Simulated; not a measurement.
Reaction (formal exchange of groups at a B–C bond): `BC(F)CC` + `CSC(O)O` → `BSC(O)O` + `CCC(C)F`

Gas-phase electronic energies from the program, PBE0-D4/def2-TZVP geometries. CCSD(T)/CBS is the MP2 limit (def2-TZVPP, def2-QZVPP) plus CCSD(T) − MP2 in def2-TZVPP, frozen cores. DFT in def2-TZVPP. One conformer a species, not always the lowest.

`BC(F)CC`:

```xyz
13

B     1.646    0.799   -0.027
C     0.829   -0.466   -0.412
F     1.295   -1.067   -1.585
C    -0.682   -0.277   -0.542
C    -1.372    0.030    0.776
H     2.578    1.151   -0.682
H     1.343    1.403    0.959
H     1.000   -1.198    0.401
H    -0.889    0.510   -1.274
H    -1.079   -1.204   -0.966
H    -1.183   -0.755    1.513
H    -1.033    0.975    1.206
H    -2.452    0.098    0.634
```

`CSC(O)O`:

```xyz
11

C    -0.710   -0.590   -1.559
S     0.608   -1.055   -0.430
C     0.269    0.059    0.961
O     0.118    1.352    0.461
O     1.305   -0.046    1.875
H    -0.599   -1.223   -2.440
H    -1.690   -0.778   -1.117
H    -0.623    0.455   -1.848
H    -0.631   -0.268    1.493
H    -0.171    1.914    1.189
H     2.122    0.180    1.414
```

`BSC(O)O`:

Cartesian coordinates in Å:
```
B -0.162 -1.760 -0.969
S 0.531 -0.999 0.450
C -0.136 0.749 0.364
O 0.923 1.641 0.263
O -0.869 1.073 1.468
H -0.873 -1.141 -1.702
H 0.116 -2.903 -1.160
H -0.806 0.768 -0.500
H 1.536 1.330 -0.410
H -0.259 1.242 2.196
```

`CCC(C)F`:

```xyz
14

C    -1.173   -0.114    1.544
C     0.101   -0.232    0.726
C    -0.074    0.190   -0.715
C     1.179    0.062   -1.543
F    -0.479    1.527   -0.741
H    -1.005   -0.417    2.579
H    -1.539    0.914    1.547
H    -1.964   -0.749    1.135
H     0.461   -1.266    0.730
H     0.896    0.379    1.167
H    -0.893   -0.380   -1.173
H     1.489   -0.983   -1.603
H     1.992    0.640   -1.097
H     1.008    0.429   -2.557
```

| level | ΔE (kJ/mol) |
| --- | --- |
| PBE-D4 | -138.4 |
| PBE0-D4 | -135.5 |
| B2PLYP | -133.6 |
| r2SCAN | -140.7 |
| PBE0 | -136.0 |
| MP2/def2-TZVPP | -136.4 |
| SCS-MP2/def2-QZVPP | -129.9 |
| MP2/CBS(def2) | -133.7 |

(1) What does CCSD(T)/CBS give? (An estimate is asked.)

Largest T1 diagnostic among the species: 0.014.

## Answers

(1) The calculation gave: -132.4 kJ/mol. The listed levels differ from it by -6.0, -3.1, -1.2, -8.3, -3.6, -4.0, 2.5, -1.3 kJ/mol.

In def2-TZVPP, CCSD(T) changes the Hartree–Fock value by −12.5 kJ/mol (the triples alone add −3.6 kJ/mol) and MP2 changes it by −13.8 kJ/mol.

CCSD(T)/CBS has its own doubt, a few kJ/mol and more with outer-core shells, so smaller differences from it don't rank the levels.

Wall times of runs on species here (10 to 14 atoms): PBE-D4/def2-TZVPP single point (4 runs), 2.3 to 3.1 s each; PBE0-D4/def2-TZVPP single point (4 runs), 2.6 to 3.3 s each; MP2/def2-QZVPP single point (4 runs), 18 to 34 s each; PBE0-D4/def2-TZVP relaxation (4 runs), 23 to 44 s each; CCSD(T)/def2-TZVPP single point (4 runs), 2 to 5.3 min each; PBE0-D4/def2-TZVP vibrational analysis, 3.2 min. They ran on 4 threads of Arm Neoverse V1 (where recorded). Some hosts were shared, and the program was a development build.
